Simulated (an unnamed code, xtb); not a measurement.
Relaxing a trial structure of C3HBF

The starting geometry of this gas-phase doublet was built from a drawn formula by distance geometry and a force field; its bonds are those of `[C]#C[BH-]=[C+]F`.

```yaml
atoms:
  - { symbol: C, position_ang: [-3.1597, -1.2965, -0.7622] }
  - { symbol: C, position_ang: [-2.8593, -0.1584, -0.3814] }
  - { symbol: C, position_ang: [-1.6524, 1.9921, -0.5358] }
  - { symbol: B, position_ang: [-2.5146, 1.2190, 0.1717] }
  - { symbol: F, position_ang: [-0.7646, 2.8010, -1.2442] }
  - { symbol: H, position_ang: [-2.9675, 1.5984, 1.1931] }
```

Predict what becomes of its bonds when it is optimised with r2SCAN-D4/def2-SVP.

A new bond forms, giving a structure given below by its coordinates. Distances that change by over a tenth: C1–B4 (2.76 → 1.89 Å). Contacts that close: C2–C3 (2.47 → 1.39 Å).

The energy falls by 2.96 eV over 25 steps:

```
step  E − E(last) (eV)
   1             2.963
   4             2.130
   6             1.624
   9             0.670
  12             0.315
  14             0.213
  17             0.116
  20             0.026
  22             0.004
  25             0.000
```

Final geometry (Å):

```yaml
atoms:
  - { symbol: C, position_ang: [-3.0800, -0.5574, -0.3231] }
  - { symbol: C, position_ang: [-2.2604, 0.2799, -0.9274] }
  - { symbol: C, position_ang: [-1.7526, 1.5589, -0.7139] }
  - { symbol: B, position_ang: [-2.6600, 1.1569, 0.3613] }
  - { symbol: F, position_ang: [-0.9365, 2.3587, -1.3415] }
  - { symbol: H, position_ang: [-3.2285, 1.3587, 1.3859] }
```

From the same start GFN2-xTB ends elsewhere, at `[C]=C1B[C]1F`.

No frequencies were run, so the end isn't proven a minimum. Open shells are spin-unrestricted. Run with the unnamed code, 4.2 min on 1 thread of Arm Neoverse V1, with other jobs on the host.
